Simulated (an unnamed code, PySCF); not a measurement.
Reaction R1 → P1, each structure at its B3LYP-D3(BJ)/def2-TZVP stationary point, reached from a drawn start; harmonic modes at that level show minima.
R1, ClH7OSiSn (SMILES Cl.[SiH3][O][SnH3]) (charge 0, multiplicity 1):
```xyz
11

Si    -1.642    -0.558     0.214
O     -0.182     0.105    -0.159
Sn     1.670    -0.145     0.565
H     -2.000    -0.275     1.626
H     -2.655     0.034    -0.686
H     -1.610    -2.030     0.033
H      1.496    -1.310     1.802
H      2.575    -0.693    -0.766
H      2.113     1.395     1.136
Cl     0.293     2.184    -2.332
H     -0.058     1.291    -1.434
```
P1, ClH7OSiSn (SMILES [OH][SnH3].[SiH3]Cl) (charge 0, multiplicity 1, Z-matrix in Å and degrees):
```
O
H 1 0.9634
Sn 1 1.9907 2 112.06
H 3 1.7035 1 102.58 2 169.15
H 3 1.7102 4 112.63 1 -116.27
H 3 1.7118 4 113.10 5 -127.67
Cl 2 2.7580 1 115.85 3 86.48
Si 7 2.0815 2 79.39 1 33.95
H 8 1.4705 7 109.15 2 51.89
H 8 1.4725 9 112.71 7 121.24
H 8 1.4783 9 110.27 10 122.81
```

P less R. No zero-point or thermal terms; no spin–orbit coupling. One arrangement of each flexible species, with no search for the lowest. No counterpoise correction.

Frozen-core correlation throughout. In cc and def2 sets filled d and f shells under p-block atoms count as core.

Programs: unnamed code; PySCF for the D3/D4 terms. All values are computed, each at the level named. Elements past Kr take the def2 small-core potentials, without spin–orbit coupling.

Total energies in hartree:

```
structure  PBE/def2-TZVPPD  B3LYP-D3(BJ)/def2-TZVPPD  CCSD(T)/def2-TZVPPD
---------  ---------------  ------------------------  -------------------
R1            -1043.079924              -1043.659347         -1041.610558
P1            -1043.073936              -1043.650309         -1041.601012
```

Q: Work out the reaction energy at each level in kcal/mol (1 hartree = 627.50947 kcal/mol), and say how far PBE/def2-TZVPPD lies from CCSD(T)/def2-TZVPPD.

A: 
- PBE/def2-TZVPPD: (-1043.073936) − (-1043.079924) = 0.005988 hartree = 3.76 kcal/mol
- B3LYP-D3(BJ)/def2-TZVPPD: (-1043.650309) − (-1043.659347) = 0.009038 hartree = 5.67 kcal/mol
- CCSD(T)/def2-TZVPPD: (-1041.601012) − (-1041.610558) = 0.009546 hartree = 5.99 kcal/mol
PBE/def2-TZVPPD less CCSD(T)/def2-TZVPPD: -2.23 kcal/mol. CCSD(T)/def2-TZVPPD is the level counted from, the highest shown, and no exact or measured value.
